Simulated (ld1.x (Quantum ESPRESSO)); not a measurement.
**Scattering properties, ultrasoft potential for actinium**

ld1.x (Quantum ESPRESSO) 7.5 input, shortened:

```
&input
   title='Ac', zed=89., rel=1, dft='PBESOL', iswitch=3,
   config='[Rn] 5f-2 6d1 7s2 7p0'
 /
 &inputp
   pseudotype=3, tm=.true., lloc=-1, rcloc=2.55,
   nlcc=.true., new_core_ps=.true., rcore=0.70
 /
8
6S  1  0   2.00   0.00  2.60  3.05  0.0
7S  2  0   2.00   0.00  2.60  3.05  0.0
6P  2  1   6.00   0.00  2.55  2.90  0.0
7P  3  1   0.00   0.00  2.55  2.90  0.0
5D  3  2  10.00   0.00  1.40  1.55  0.0
6D  4  2   1.00   0.00  1.40  1.55  0.0
5F  4  3  -2.00   0.20  2.30  2.70  0.0
5F  4  3  -2.00   2.15  2.30  2.70  0.0
 &test
   configts(1)='5d10 6s2 6p6 6d1 7s2 7p0'
 /
```

The phase is arctan(r·u′/u) with u = r·R(r), unwrapped; energies in Ry, scanned from -8 to 5 Ry. A pole is an energy at which the radial function vanishes at the test radius. The pseudo phase is shifted by a multiple of π to meet the all-electron one at the reference energy, and phase errors are pseudo minus all-electron; the curves can meet again beyond the range given. Levels narrower than the energy grid can be missing from the lists of poles.

```
channel  radius (bohr)  reference energy (Ry)  poles, all-electron  poles, pseudo  unbroken range about the reference energy with phases within 0.05 rad  phase error 1 Ry above the reference energy (rad)
      s           3.30                  -0.29          -2.93, 2.06    -3.15, 2.52                                       not even at the reference energy                                             +0.865
      p           3.30                  -0.09          -1.27, 3.56   -1.51, -1.10                                       not even at the reference energy                                             +0.794
      d           3.30                  -0.17                 0.75     1.26, 3.75                                       not even at the reference energy                                             +0.114
      f           3.30                   0.20           0.18, 3.51          -0.03                                       not even at the reference energy                                             +0.304
```

A Bessel basis up to 400 Ry misses an occupied level by 0.87 Ry, so cutoffs and ghosts were not judged. Its overlap operator is not positive definite in a basis up to 400 Ry (lowest eigenvalue s -0.05), so the file is unfit for use: the generalised eigenproblem breaks down once the basis is large enough, and its test numbers describe a broken file. The potential misses its own reference levels by up to 3.5 eV, so it is not fit for use.

Phases in the p channel:

```csv
E (Ry),all-electron,pseudo
-8.00,1.458,4.599
-7.76,1.456,4.597
-7.52,1.454,4.595
-7.28,1.452,4.593
-7.04,1.450,4.590
-6.80,1.447,4.588
-6.56,1.445,4.585
-6.32,1.442,4.582
-6.08,1.439,4.579
-5.84,1.436,4.576
-5.60,1.432,4.572
-5.36,1.429,4.568
-5.12,1.425,4.564
-4.88,1.420,4.559
-4.64,1.415,4.554
-4.40,1.410,4.548
-4.16,1.404,4.541
-3.92,1.397,4.534
-3.68,1.389,4.525
-3.44,1.379,4.514
-3.20,1.368,4.500
-2.96,1.353,4.483
-2.72,1.335,4.458
-2.48,1.308,4.420
-2.24,1.266,4.348
-2.00,1.179,4.135
-1.76,0.863,2.456
-1.52,-1.113,1.586
-1.28,-1.567,0.113
-1.04,-1.677,-1.609
-0.80,-1.737,-1.683
-0.56,-1.785,-1.727
-0.32,-1.834,-1.764
-0.08,-1.892,-1.800
0.16,-1.972,-1.839
0.40,-2.094,-1.887
0.64,-2.312,-1.948
0.88,-2.753,-2.035
1.12,-3.468,-2.165
1.36,-4.011,-2.382
1.60,-4.279,-2.761
1.84,-4.422,-3.316
2.08,-4.508,-3.809
2.32,-4.566,-4.107
2.56,-4.608,-4.279
2.80,-4.640,-4.385
3.04,-4.667,-4.456
3.28,-4.689,-4.507
3.52,-4.709,-4.545
3.76,-4.727,-4.575
4.00,-4.745,-4.599
4.24,-4.762,-4.619
4.48,-4.779,-4.636
4.72,-4.798,-4.650
4.96,-4.818,-4.663
```

Time and hardware: the calculation behind this took 4.9 s (wall time) on one thread (processor not recorded).
